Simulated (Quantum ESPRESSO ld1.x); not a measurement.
Species: Ac+. Configuration: [Hg] 6p5 7s2 7p1 (not the ground configuration). Method: scalar-relativistic Kohn-Sham, LDA (Slater exchange, Perdew-Zunger correlation), spin-polarised, spherical densities, point nucleus; open shells are filled with parallel spins first; computed with ld1.x of Quantum ESPRESSO 7.5.

Unscreened Slater integrals over Kohn-Sham orbitals (eV). They are taken over the spin-up orbitals.

F0(7p,7p): 5.2358
F2(7p,7p): 2.9035
F0(7p,7s): 5.7696
G1(7p,7s): 3.3324
F0(7p,6p): 6.5069
F2(7p,6p): 1.7660
G0(7p,6p): 0.31388
G2(7p,6p): 0.44358
F0(7p,6s): 6.6379
G1(7p,6s): 0.56952
F0(7s,7s): 6.6444
F0(7s,6p): 8.0098
G1(7s,6p): 0.85829
F0(7s,6s): 8.2185
G0(7s,6s): 0.39248
F0(6p,6p): 12.812
F2(6p,6p): 7.0262
F0(6p,6s): 13.911
G1(6p,6s): 8.7572
F0(6s,6s): 15.509

Derived for the open shells (J is the average intra-shell exchange parameter used in DFT+U). 6p: J = F2/5 = 1.405 eV. 7p: J = F2/5 = 0.5807 eV.

Timing: the calculation behind this needed 2.1 s (wall time) on one thread (processor not recorded).
